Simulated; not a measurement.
The numbers below are computed, except where a source is named.
Species: Fr I. Configuration: [Rn] 7s1.

Code: a radial shooting solver on a logarithmic mesh with Libxc functionals. Model: scalar-relativistic Kohn-Sham, PBE, spin-polarised, spherical densities, point nucleus; open shells are filled with parallel spins first (spin-orbit coupling, left out, can overturn this in heavy ions).

Energy parts (eV):
| part | energy |
|---|---|
| total | -660110.26 |
| kinetic | 760664.17 |
| electron-nucleus | -1658806.97 |
| Hartree | 249675.58 |
| exchange-correlation | -11643.04 |

Orbitals (lengths in bohr, moments of r in powers of bohr; <r^-3> diverges for s and p1/2):
| orbital | occ. | eigenvalue (eV) | <r^4> | <r^2> | <r^-3> |
|---|---|---|---|---|---|
| 1s up | 1 | -101420.3 | 2.616e-07 | 0.0003051 | - |
| 1s down | 1 | -101420.3 | 2.616e-07 | 0.0003051 | - |
| 2s up | 1 | -18553.29 | 0.00003681 | 0.004594 | - |
| 2s down | 1 | -18553.29 | 0.00003681 | 0.004594 | - |
| 2p up | 3 | -15675.38 | 0.00003194 | 0.004006 | 37620 |
| 2p down | 3 | -15675.38 | 0.00003194 | 0.004006 | 37620 |
| 3s up | 1 | -4576.507 | 0.001307 | 0.02945 | - |
| 3s down | 1 | -4576.505 | 0.001307 | 0.02945 | - |
| 3p up | 3 | -3765.819 | 0.001506 | 0.03102 | 8928 |
| 3p down | 3 | -3765.817 | 0.001506 | 0.03102 | 8928 |
| 3d up | 5 | -3003.704 | 0.001158 | 0.02575 | 1039 |
| 3d down | 5 | -3003.702 | 0.001158 | 0.02575 | 1039 |
| 4s up | 1 | -1107.229 | 0.02740 | 0.1382 | - |
| 4s down | 1 | -1107.227 | 0.02740 | 0.1382 | - |
| 4p up | 3 | -842.0174 | 0.03737 | 0.1597 | 2272 |
| 4p down | 3 | -842.0145 | 0.03737 | 0.1597 | 2272 |
| 4d up | 5 | -555.3261 | 0.04836 | 0.1764 | 237.7 |
| 4d down | 5 | -555.3228 | 0.04836 | 0.1764 | 237.7 |
| 4f up | 7 | -244.1293 | 0.06422 | 0.1863 | 51.09 |
| 4f down | 7 | -244.1259 | 0.06422 | 0.1863 | 51.09 |
| 5s up | 1 | -221.7433 | 0.5585 | 0.6284 | - |
| 5s down | 1 | -221.7379 | 0.5584 | 0.6283 | - |
| 5p up | 3 | -143.5031 | 0.9432 | 0.8070 | 485.0 |
| 5p down | 3 | -143.4954 | 0.9430 | 0.8069 | 485.0 |
| 5d up | 5 | -57.5828 | 2.343 | 1.221 | 38.26 |
| 5d down | 5 | -57.5685 | 2.342 | 1.221 | 38.27 |
| 6s up | 1 | -28.4286 | 17.98 | 3.488 | - |
| 6s down | 1 | -28.3936 | 17.82 | 3.477 | - |
| 6p up | 3 | -12.2161 | 54.29 | 5.846 | 59.95 |
| 6p down | 3 | -12.1103 | 52.22 | 5.759 | 60.74 |
| 6d up | 0 | -0.3593 | 8200 | 60.32 | 0.5675 |
| 7s up | 1 | -2.3557 | 1826 | 33.78 | - |
| 7p up | 0 | -0.7255 | 10440 | 79.98 | 2.930 |

The highest occupied level is 7s up at -2.356 eV. The density falls to 0.001 e/bohr^3 at r = 4.91 bohr.

The run behind this took 0.43 s of wall time on one thread (processor not recorded).
